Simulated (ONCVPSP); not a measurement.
**Pseudopotential generation for californium: ONCV, PBEsol, scalar-relativistic.**

ONCVPSP 4.0.1 input, shortened (lines: element, Z, core and valence counts, functional; n l f; lmax; l rc ep ncon nbas qcut; lloc lpopt rc5 dvloc0; l nproj debl; icmod fcfact rcfact), PBEsol, scalar-relativistic:

```
  Cf 98.00   13    5  -116133      upf
    1    0    2.00
    2    0    2.00
    2    1    6.00
    3    0    2.00
    3    1    6.00
    3    2   10.00
    4    0    2.00
    4    1    6.00
    4    2   10.00
    4    3   14.00
    5    0    2.00
    5    1    6.00
    5    2   10.00
    5    3   10.00
    6    0    2.00
    6    1    6.00
    7    0    1.00
    7    1    1.00
    3
    0    2.10    0.00    3    7    4.70
    1    2.15    0.00    4    7    5.40
    2    2.10    0.30    5    9    4.70
    3    1.25    0.00    5   10   12.00
    4    5    1.15   -1.00
    0    2    3.50
    1    3    1.80
    2    2    2.30
    3    1    0.90
    0    0.00    0.00
```

In the d channel the program set the typed energies aside and used 0.050, 2.350 Ha.

All-electron outer shells of the reference configuration (PBEsol, scalar-relativistic, ld1.x):

```csv
shell,level (eV),outermost node (bohr),outermost maximum (bohr)
5d,-128.19,0.39,0.71
6s,-58.24,0.69,1.18
6p,-26.04,0.79,1.44
5f,-5.91,0.38,0.87
7s,-5.09,1.56,3.21
7p,-1.66,2.04,4.90
```

(1) Estimate the cutoffs (Ha) at which the residual kinetic energy of the hardest occupied pseudo-wave falls to 1 and 0.1 mHa per electron.

(2) What does a ghost test show?

(3) Which valence shell sets the plane-wave cutoff?

(4) Tests: 5f10 6s2 6p6 7s2 7p0; 5f10 6s2 6p6 7s1 7p0; 5f10 6s2 6p6 7s0 7p0; 5f10 6s2 6p6 7s0 7p2. Which has the largest error in its energy relative to the reference configuration, and how large is it?

Answers

(1) 64 Ha and 83 Ha.

(2) Ghosts flagged at negative energy: s at -155.3 eV; GHOST(+) flagged for p at 98.3 eV, d at 114.9 eV. A true bound ghost makes a file unfit for plane-wave use.

(3) 5f: 64 Ha for 1 mHa per electron, against 11 Ha for 6p.

(4) 5f10 6s2 6p6 7s0 7p0, with -9.8 meV (all-electron minus pseudo) on +15.56 eV.

Time and hardware: the ONCVPSP run behind this needed 6.8 s on one thread (processor not recorded).
